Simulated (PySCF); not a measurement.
## One molecule, a ladder of functionals, a line

Molecule: SMILES [F][AlH][CH2][GeH3], CH6AlFGe.

Structure with atom numbers: `[F:1][AlH:2][CH2:3][GeH3:4]`. Hydrogens are named by the atom that carries them.

GIAO shieldings (ppm, equivalent atoms averaged) in PySCF on the PBE0-D3(BJ)/def2-SVP geometry, basis pcSseg-2, gas phase, non-relativistic:

```csv
functional,exact exchange (%),σ(F1),σ(Al2),σ(C3),σ(Ge4)
BLYP,0,282.8,343.9,187.4,1471.2
BP86,0,284.4,349.1,192.2,1490.2
PBE,0,283.2,348.6,192.9,1501.9
PBE0,25,309.0,365.7,199.9,1552.9
mPW1PW91,25,310.9,367.3,199.2,1544.8
BHandHLYP,50,326.0,375.1,200.9,1576.4
HF,100,355.0,411.0,211.6,1673.0
```

Question: Fit each shielding as a line in the percentage of exact exchange.

Answer: σ(F1) = 286.6 + 0.73 x (rms 4.0 ppm); σ(Al2) = 348.0 + 0.62 x (rms 2.8 ppm); σ(C3) = 191.9 + 0.20 x (rms 2.3 ppm); σ(Ge4) = 1492.1 + 1.83 x (rms 11.1 ppm). The functionals also differ in their semilocal parts, which the line can't hold; Hartree–Fock has no correlation at all.

Question: What does the line predict for B3LYP (20 %), and what does the run give?

Answer: σ(F1): 301.2 predicted, 303.1 computed; σ(Al2): 360.4 predicted, 356.6 computed; σ(C3): 195.9 predicted, 193.6 computed; σ(Ge4): 1528.7 predicted, 1514.4 computed ppm.

Cost: 8 timed runs behind this (inputs of 10 atoms) took 36 to 46 s of wall time each (median 44 s), on one thread of Arm Neoverse V1. For example: HF/pcSseg-2 NMR shielding, 36 s; mPW1PW91/pcSseg-2 NMR shielding, 39 s; PBE0/pcSseg-2 NMR shielding, 45 s; PBE/pcSseg-2 NMR shielding, 46 s. Each time covers all that its run computed. The hosts were shared, so the times are rough.
